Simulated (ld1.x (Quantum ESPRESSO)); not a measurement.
# Pseudopotential generation for scandium: TM, LDA (PZ), scalar-relativistic.

```
Element                 : Sc (Z = 21)
Generator               : ld1.x (Quantum ESPRESSO) 7.5
Type                    : norm-conserving Troullier–Martins (Kleinman–Bylander form)
Functional              : LDA (PZ)
Relativity              : scalar-relativistic
Frozen core             : [Ar]
Valence charge          : 3
Reference configuration : 3d1 4s1.5 4p0 (charge +0.5)
Partial waves           : 4s (bound): rc 2.25 bohr; 4p (bound, empty): rc 4.00 bohr; 3d (bound): rc 1.30 bohr
Local potential         : all-electron potential smoothed inside 1.60 bohr (lloc = -1)
Core correction         : a·sin(br)/r model core inside 1.35 bohr
```

All-electron outer shells of the reference configuration (LDA (PZ), scalar-relativistic, ld1.x):

```tsv
shell	level (eV)	outermost node (bohr)	outermost maximum (bohr)
3p	-36.91	0.39	0.97
4s	-7.04	1.33	2.98
3d	-6.66	–	1.10
4p	-3.90	1.48	3.74
```

Task: Does the generator finish with these settings?

Result: Yes, a potential is produced and its reference levels are reproduced.

Task: Estimate the cutoffs (Ry, on a coarse ladder) from which the occupation-weighted sum of valence levels, in a spherical-Bessel basis at the reference potential, stays within 10 and 1 mRy of its value at 400 Ry.

Result: 90 Ry and 110 Ry.

Task: Does the potential have ghost states?

Result: Ghost state, extra bound levels that the all-electron valence spectrum of the same l lacks: s at -36.9 eV. A true bound ghost makes a file unfit for plane-wave use. The logarithmic derivative shows an extra or strongly shifted pseudo pole above the reference energy (p near 0.10 Ry).

Task: Which valence shell sets the plane-wave cutoff?

Result: 3d: its level needs 110 Ry to come within 1 mRy, against 25 Ry for 4s.

Task: Tests: 3d1 4s2 4p0; 3d1 4s1 4p0; 3d1 4s0 4p0; 3d2 4s0 4p0; 3d0 4s2 4p1; 3d1.5 4s1.5 4p0; 3d0 4s2 4p0. Which has the largest error in its energy relative to the reference configuration, and how large is it?

Result: 3d0 4s2 4p0, with -486 meV (all-electron minus pseudo) on +5.78 eV.

The calculation behind this needed 1.5 s of wall time on one thread (processor not recorded).
